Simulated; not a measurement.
Results of a calculation; reference values are marked as such.
No+, 101 electrons, occupied as [Xe] 4f14 5d10 5f14 6s1 6p6 7s1 6d1 (not the ground configuration).

Code: a radial shooting solver on a logarithmic mesh with Libxc functionals. Model: Dirac Kohn-Sham, BLYP, spin-unpolarised, spherical densities, point nucleus; open shells fill j = l - 1/2 first.

Energy parts (eV):
total: -1001676.84
kinetic: 1320712.41
electron-nucleus: -2673203.74
Hartree: 366741.70
exchange-correlation: -15927.21

Orbitals (lengths in bohr, moments of r in powers of bohr; <r^-3> diverges for s and p1/2):
orbital  occ.  eigenvalue (eV)  <r^-3>   <1/r>      <r^2>
1s1/2       2        -150022.9       -   151.4  0.0001915
2s1/2       2        -29190.35       -   39.23   0.002774
2p1/2       2        -28215.46       -   39.00   0.001864
2p3/2       4        -21713.99   51770   25.71   0.003019
3s1/2       2        -7604.234       -   14.02    0.01808
3p1/2       2        -7165.673       -   13.88    0.01608
3p3/2       4        -5627.225   13450   10.34    0.02210
3d3/2       4        -4971.257    2419   10.24    0.01636
3d5/2       6        -4681.217    1739   9.622    0.01792
4s1/2       2        -2053.030       -   5.998    0.08223
4p1/2       2        -1850.536       -   5.870    0.08105
4p3/2       4        -1429.189    3755   4.662     0.1064
4d3/2       4        -1119.724   648.2   4.491     0.1031
4d5/2       6        -1046.044   451.5   4.271     0.1107
4f5/2       6        -638.1468   118.2   4.038    0.09904
4f7/2       8        -617.4396   109.0   3.955     0.1025
5s1/2       2        -482.4663       -   2.730     0.3328
5p1/2       2        -398.3130       -   2.610     0.3538
5p3/2       4        -287.2743   981.8   2.143     0.4656
5d3/2       4        -166.7823   146.3   1.924     0.5576
5d5/2       6        -150.5410   99.60   1.834     0.6032
6s1/2       1         -74.3921       -   1.132      1.608
6p1/2       2         -49.1044       -   1.004      2.001
6p3/2       4         -31.9131   138.4  0.7986      2.956
5f5/2       6         -17.8600   14.47   1.320      1.258
5f7/2       8         -15.4611   12.82   1.276      1.364
7s1/2       1         -10.7577       -  0.3832      12.06
6d3/2       1          -7.8492   7.605  0.4849      8.394
6d5/2       0          -7.0592   4.627  0.4479      9.756

The highest occupied level is 6d3/2 at -7.849 eV. Summed over all electrons, <r^2> = 69.03 bohr^2, which gives a Langevin (diamagnetic) susceptibility term of -54.7 x 10^-6 cm^3/mol. The density falls to 0.001 e/bohr^3 at r = 4.46 bohr.

Timing: the calculation behind this took 0.26 s (wall time) on one thread (processor not recorded).
